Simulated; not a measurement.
All-electron atom: Fl72+ in [Kr] 4d6 (not the ground configuration). Calculated with a radial shooting solver on a logarithmic mesh with Libxc functionals: Dirac Kohn-Sham, PBE, spin-unpolarised, spherical densities, point nucleus; open shells fill j = l - 1/2 first.

Unscreened Slater integrals over Kohn-Sham orbitals (cm^-1). Large and small components are both included.

F0(4d5/2,4d5/2): 842730
F2(4d5/2,4d5/2): 424420
F4(4d5/2,4d5/2): 289260
F0(4d5/2,4d3/2): 858200
F2(4d5/2,4d3/2): 429690
G2(4d5/2,4d3/2): 422370
G4(4d5/2,4d3/2): 288220
F0(4d5/2,4p3/2): 832940
F2(4d5/2,4p3/2): 418810
G1(4d5/2,4p3/2): 510420
G3(4d5/2,4p3/2): 329340
F0(4d5/2,4p1/2): 897030
G3(4d5/2,4p1/2): 337170
F0(4d3/2,4d3/2): 875070
F2(4d3/2,4d3/2): 437430
F0(4d3/2,4p3/2): 847670
F2(4d3/2,4p3/2): 422050
G1(4d3/2,4p3/2): 498180
G3(4d3/2,4p3/2): 323640
F0(4d3/2,4p1/2): 917240
G1(4d3/2,4p1/2): 569090
F0(4p3/2,4p3/2): 826830
F2(4p3/2,4p3/2): 422080
F0(4p3/2,4p1/2): 887050
G2(4p3/2,4p1/2): 376490
F0(4p1/2,4p1/2): 972980

Cost: the run behind this took 0.1 s (wall time) on one thread (processor not recorded).
